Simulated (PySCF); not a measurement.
HOSi (SMILES O=[SiH]), doublet, geometry from GFN2-xTB.

Here is a job for PySCF.
```python
from pyscf import gto, scf, dft

mol = gto.Mole()
mol.atom = '''
    O     0.93516458   -0.41718063   -0.00427454
    Si   -0.41130666    0.26471841    0.00831062
    H    -1.72302340   -0.36861259   -0.08215239
'''
mol.basis = 'def2-svp'
mol.spin = 1
mol.verbose = 3
mol.build()

mf = dft.UKS(mol)
mf.xc = 'camb3lyp'
mf = mf.density_fit(auxbasis='def2-universal-jkfit')
mf.kernel()
```

Q: Estimate the HOMO energy that PySCF with DF-CAMB3LYP/def2-SVP returns for this input.

A: -8.06 eV

Q: What is the computed number of basis functions (DF-CAMB3LYP/def2-SVP)?

A: 37

Q: Give the nuclear repulsion energy at the level DF-CAMB3LYP/def2-SVP.

A: 45.9352 Eh

Q: What dipole moment does DF-CAMB3LYP/def2-SVP give?

A: 3.09 D

Q: Predict the Mulliken (on the basis functions themselves) charges in atom order from DF-CAMB3LYP/def2-SVP.

A: O1 -0.38, Si2 0.45, H3 -0.07

Q: Predict the <S^2> from DF-CAMB3LYP/def2-SVP.

A: 0.756

These values belong to the state on which the SCF converged, which isn't shown to be the lowest.
